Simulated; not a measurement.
Reactions of CH8AlGaSi, SMILES `[SiH3][CH2][AlH][GaH2]`.

Gas-phase electronic energies from the program, PBE0-D4/def2-TZVP geometries. CCSD(T)/CBS is the MP2 limit (def2-TZVPP, def2-QZVPP) plus CCSD(T) − MP2 in def2-TZVPP, frozen cores. This one scheme is used for every species. DFT in def2-TZVPP. For Ga, Se outer-core shells are correlated without core-valence functions, which leaves a few kJ/mol of doubt a bond. Scalar relativity is left out up to krypton. Each species was taken in one conformer, which may not be the lowest. Close contacts that the SMILES don't draw, and that count in the energies: Ga···O 2.18 Å in `O=C(O)[Se][GaH2]`.

```
                                                                           reaction  CCSD(T)/CBS(def2) (kcal/mol)
                                  `[SiH3][CH2][AlH][GaH2]` → `C[SiH]([AlH2])[GaH2]`                           3.4
                    `[SiH3][CH2][AlH][GaH2]` + NH₃ → `[NH2][AlH][GaH2]` + `C[SiH3]`                         -19.6
`[SiH3][CH2][AlH][GaH2]` + `O=C(O)[SeH]` → `O=C(O)[Se][GaH2]` + `[AlH2][CH2][SiH3]`                             ?
                                `[SiH3][CH2][AlH][GaH2]` → `[CH3][AlH][SiH2][GaH2]`                          -0.5
```

**Question.** Fill in the missing values. (Estimate.)

**Answer.** The calculation gave: `[SiH3][CH2][AlH][GaH2]` + `O=C(O)[SeH]` → `O=C(O)[Se][GaH2]` + `[AlH2][CH2][SiH3]`: -22.1 kcal/mol.

Largest T1 diagnostic: 0.015, for `O=C(O)[Se][GaH2]`.

Wall-clock times of runs on species here (4 to 12 atoms): PBE0-D4/def2-TZVPP single point (9 runs), 0.46 to 4.4 s each; MP2/def2-QZVPP single point (7 runs), 12 to 29 s each; PBE0-D4/def2-TZVP relaxation (9 runs), 2.4 s to 3.5 min each; PBE0-D4/def2-TZVP vibrational analysis (9 runs), 7.5 s to 3.1 min each. They ran on 2 to 4 threads of various AMD EPYC, Arm Neoverse and Intel Xeon processors. The hosts were shared with other jobs. The program was a development build.
